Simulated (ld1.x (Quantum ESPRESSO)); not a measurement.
**Pseudopotential generation for B (Z = 5): TM, PBEsol, scalar-relativistic.**

Input for ld1.x (Quantum ESPRESSO) 7.5:

```
&input
   title='B', zed=5., rel=1, dft='PBESOL', iswitch=3,
   config='[He] 2s1.75 2p1.25 3d-2',
   nld=3, rlderiv=4.50, eminld=-3.0, emaxld=5.0, deld=0.02
 /
 &inputp
   pseudotype=2, tm=.true., lloc=2,
   nlcc=.false.,
   file_pseudopw='B.UPF', file_wfcaegen='ae.wfc', file_wfcncgen='nc.wfc', file_beta='beta', file_chi='chi'
 /
3
2S  1  0   1.75   0.00  1.10  1.10  0.0
2P  2  1   1.25   0.00  4.15  4.15  0.0
3D  3  2  -2.00  -0.15  3.40  3.40  0.0
 &test
   configts(1)='2s1.75 2p1.25'
 /
```

Command:

```bash
ld1.x < B.in > B.out
```

Output (shortened: banner, matrices, multipoles, cross overlaps and the repeated all-electron block are left out):

```
Program LD1 v.7.5
     --------------------------- All-electron run ----------------------------

     B
     scalar relativistic calculation

     atomic number is  5.00
     dft =PBESOL   lsd =0 sic =0 latt =0  beta=0.20 tr2=1.0E-14
     Exchange-correlation= PBESOL
                           (   1   4  10   8   0   0   0)
     mesh =1059 r(mesh) = 101.04461 a.u. xmin = -7.00 dx = 0.01250
     1 Ry =  13.60569312 eV, c = 137.03599908

     n l     nl                  e(Ry)          e(Ha)          e(eV)
     1 0     1S 1( 2.00)       -13.2187        -6.6094      -179.8500
     2 0     2S 1( 1.75)        -0.6976        -0.3488        -9.4918
     2 1     2P 1( 1.25)        -0.2704        -0.1352        -3.6786

     final scf error:  8.3E-15 reached in  35 iterations

     Etot =     -48.832868 Ry,     -24.416434 Ha,    -664.405014 eV

     Ekin =      48.628836 Ry,      24.314418 Ha,     661.629026 eV
     Encl =    -113.153372 Ry,     -56.576686 Ha,   -1539.530054 eV
     Eh   =      22.976296 Ry,      11.488148 Ha,     312.608435 eV
     Exc  =      -7.284629 Ry,      -3.642314 Ha,     -99.112421 eV

     normalization and overlap integrals

     s(1S/1S) =  1.000000  <r> =   0.3302  <r2> =    0.1481  r(max) =   0.2103
     s(2S/2S) =  1.000000  <r> =   1.9550  <r2> =    4.6090  r(max) =   1.5152
     s(2P/2P) =  1.000000  <r> =   2.2880  <r2> =    6.7830  r(max) =   1.5731

     ------------------------ End of All-electron run ------------------------

     --------------------- Generating NC pseudopotential ---------------------

      Generating local pot.: lloc=2, matching radius rcloc =   3.4000

      Wfc   2S  rcut= 1.095  Using Troullier-Martins method

      Wfc   2P  rcut= 4.119  Using Troullier-Martins method

     ------------------- End of pseudopotential generation -------------------

     Computing logarithmic derivative in   4.52371
     Computing logarithmic derivative in   4.52371
     Computing the partial wave expansion
     R is outside the sphere for l=    0 j= 0.00
     R is outside the sphere for l=    1 j= 0.00
       no projector for channel:   2

     ---------------------- Testing the pseudopotential ----------------------

     B
     scalar relativistic calculation

     atomic number is  5.00   valence charge is  3.00
     dft =PBESOL   lsd =0 sic =0 latt =0  beta=0.20 tr2=1.0E-14
     mesh =1059 r(mesh) = 101.04461 xmin = -7.00 dx = 0.01250

     n l     nl             e AE (Ry)        e PS (Ry)    De AE-PS (Ry)
     1 0     2S   1( 1.75)       -0.69764       -0.69764        0.00000
     2 1     2P   1( 1.25)       -0.27037       -0.27037        0.00000

     eps = 8.3E-15  iter =  7

     Etot =     -48.832868 Ry,     -24.416434 Ha,    -664.405014 eV
     Etotps =    -4.946714 Ry,      -2.473357 Ha,     -67.303472 eV

     Ekin =       2.331333 Ry,       1.165666 Ha,      31.719400 eV
     Encl =      -9.327565 Ry,      -4.663783 Ha,    -126.907991 eV
     Ehrt =       3.840747 Ry,       1.920374 Ha,      52.256031 eV
     Ecxc =      -1.522596 Ry,      -0.761298 Ha,     -20.715970 eV
     Epseu=      -0.268633 Ry,      -0.134317 Ha,      -3.654941 eV

     ---------------------- End of pseudopotential test ----------------------
```

Generation and configuration tests took about 1.1 s on one core of a shared server CPU.
